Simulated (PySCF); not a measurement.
## What settings do to a single point of [Ac(OH)2]+

The sound run of [Ac(OH)2]+ (singlet) uses PySCF 2.14.0, RKS PBE, Ac Stuttgart RSC 1997 with ECP60, O def2-SVP, H def2-SVP; non-relativistic Hamiltonian with scalar-relativistic core potentials where named; density fitting; no spin-orbit coupling, grid (50, 194), threshold 1e-8 Eh and 55 cycles, at the relaxed geometry:

```xyz
5

Ac   -0.7898    0.7529   -0.0556
O     0.0917    0.0415    1.7530
H     0.5794   -0.3718    2.4875
O     0.0917   -0.2163   -1.7401
H     0.5794   -0.7329   -2.4060
```

There Ac1 has a Mulliken charge of 1.28 e and the dipole about the centre of mass is 2.61 D. Each run below changes one thing and starts from free metal ions and neutral atoms unless it says otherwise; with 55 cycles, smearing, a level shift and second-order steps follow where DIIS fails, and their cycles count. Energy shifts count from the sound run. On f atoms grids over 110 angular points are at least (60, 302).

```csv
change,outcome,cycles,energy shift (eV),largest force component (eV/Å),charge on Ac1 (e),dipole about the centre of mass (D)
"H5 put 0.5 Å from Ac1, limit 62 cycles",converged,15,194.83,738.27,2.53,6.03
"grid (40, 110)",converged,11,0.0013,0.02,1.28,2.61
cycle limit 5,not converged,5,–,–,–,–
threshold 0.001,converged,6,0.0005,0.02,1.29,2.64
```

How does the run with this change end: start from a density of up to 30 smeared cycles (not counted)?

outcome converged, cycles 7, energy shift (eV) 0.0000, largest force component (eV/Å) 0.01, charge on Ac1 (e) 1.28, dipole about the centre of mass (D) 2.61.

Unsound on purpose, so not properties of the compound: H5 put 0.5 Å from Ac1, limit 62 cycles.

Forces carry noise of the integration grid, about 0.01 to 0.03 eV/Å.

Timing: 8 timed runs behind this (inputs of 5 atoms; 1 unconverged or failed) lasted 3 s to 2.4 min of wall time each (median 9.9 s), on 2 threads of Arm Neoverse V1. The hosts were shared, so the times are rough.
